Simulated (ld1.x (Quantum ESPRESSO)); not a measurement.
Scattering properties, PAW potential for niobium

ld1.x (Quantum ESPRESSO) 7.5 input, shortened:

```
&input
   title='Nb', zed=41., rel=2, dft='PBE', iswitch=3,
   config='[Kr] 4d3 5s0 5p0', rel_dist='average'
 /
 &inputp
   pseudotype=3, lpaw=.true., tm=.true., lloc=-1, rcloc=1.45,
   nlcc=.true., new_core_ps=.true.,
   which_augfun='PSQ', rmatch_augfun_nc=.true.
 /
6
5S  1  0   0.00   0.00  2.00  2.55  0.0
5S  1  0   0.00   2.80  2.00  2.55  0.0
4P  2  1   6.00   0.00  1.90  2.10  0.0
5P  3  1   0.00   0.00  1.90  2.10  0.0
4D  3  2   3.00   0.00  1.70  1.95  0.0
4D  3  2   0.00   0.05  1.70  1.95  0.0
 &test
   configts(1)='4p6 4d3 5s0 5p0'
 /
```

Open shells are filled in proportion to 2j + 1 (rel_dist='average').

The phase is arctan(r·u′/u) with u = r·R(r), unwrapped; energies in Ry, scanned from -6 to 5 Ry. A pole is an energy at which the radial function vanishes at the test radius. The pseudo phase is shifted by a multiple of π to meet the all-electron one at the reference energy, and phase errors are pseudo minus all-electron; the curves can meet again beyond the range given. Levels narrower than the energy grid can be missing from the lists of poles.

Problem. For each channel, where are the poles, and over which energies does the pseudopotential scatter like the atom?

Solution.

```tsv
channel	radius (bohr)	reference energy (Ry)	poles, all-electron	poles, pseudo	unbroken range about the reference energy with phases within 0.05 rad	phase error 1 Ry above the reference energy (rad)
s	2.77	-1.24	-5.55, 1.16	1.15	-5.4 to 4.4	-0.001
p1/2	2.77	-0.91	-3.85, 2.21	-3.85, 2.11	below 4.3	-0.005
p3/2	2.77	-0.89	-3.68, 2.35	-3.68, 2.27	below 4.7	-0.004
d3/2	2.77	-1.41	-1.00, 4.40	-1.00, 4.35	the whole range	+0.000
d5/2	2.77	-1.40	-0.97, 4.43	-0.97, 4.38	the whole range	-0.000
```

The ghost test of this file was not conclusive.

Phases in the p3/2 channel:

```tsv
E (Ry)	all-electron	pseudo
-6.00	1.391	1.391
-5.48	1.376	1.376
-4.96	1.355	1.354
-4.44	1.313	1.312
-3.92	0.948	0.947
-3.40	-1.726	-1.726
-2.88	-1.803	-1.803
-2.36	-1.862	-1.863
-1.84	-1.944	-1.945
-1.32	-2.094	-2.094
-0.80	-2.469	-2.469
-0.28	-3.483	-3.486
0.24	-4.226	-4.230
0.76	-4.478	-4.482
1.28	-4.593	-4.597
1.80	-4.661	-4.667
2.32	-4.710	-4.716
2.84	-4.750	-4.759
3.36	-4.787	-4.800
3.88	-4.828	-4.848
4.40	-4.879	-4.914
4.92	-4.955	-5.026
```

The run behind this took 1.6 s of wall time on one thread (processor not recorded).
